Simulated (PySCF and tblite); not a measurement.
The numbers below are computed, except where a source is named.
System: C6H13N, numbered as in [CH3:1][N:2]1[CH2:3][CH2:4][CH2:5][CH2:6][CH2:7]1.

Level: B3LYP/pcSseg-1 + D3(BJ) on GFN2-xTB stationary points, with GFN2-xTB thermal terms. Rate constants are transition-state-theory values, counting equivalent paths, without tunnelling. (PySCF 2.14 with density fitting, tblite 0.8.)

Problem. Estimate the barrier and the room-temperature rate of the pyramidal inversion at N2.

Solution. The electronic barrier is 7.7 kcal/mol and ΔG‡(298 K) 6.8 kcal/mol, over a C1 saddle with an imaginary mode of 238i cm⁻¹ (GFN2-xTB). With 2 equivalent paths, k is 1.4×10⁸ s⁻¹, a mean lifetime of the start of 7.1 ns against this motion. The end lies 3.4 kcal/mol above the start in free energy.

The run behind this (20 atoms in its input) took 43 s (wall time) on one thread of AMD EPYC 9R45, with a peak memory of 0.86 GiB. The host was shared, so the time is rough.
